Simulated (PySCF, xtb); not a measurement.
One start, two levels: hydrogen telluride (intended: SMILES [TeH2]), all coordinates scaled by 0.88.

```xyz
3

Te    -0.6521     0.1387     0.1907
H      0.3707    -0.7992     0.5889
H      0.2813     0.6605    -0.7796
```
Charge 0, spin multiplicity 1.

With GFN2-xTB in xtb 6.7.1 the first stationary point (minimum) lies 18.9 kcal/mol below the start; the intended bonds are there; point group C2v.

**Question.** What does PBE-D3(BJ)/def2-SVP with def2 ECPs, restricted, density fitting (PySCF) give from the same start?

**Answer.** The same connectivity: the first stationary point (minimum) lies 29.3 kcal/mol below the start; the intended bonds are there; point group C2v.
Distances (Å): Te1–H2 1.680, Te1–H3 1.680; angles (°): H2–Te1–H3 89.6.  Bonds are judged by distance (1.2 times the sum of covalent radii, 1.32 for bridging hydrogen, 1.5 where pieces are held stiffly; atoms across a flat four-ring of two O, N, S or halogen bridges, and doubly bridged s-block atoms, are not joined).
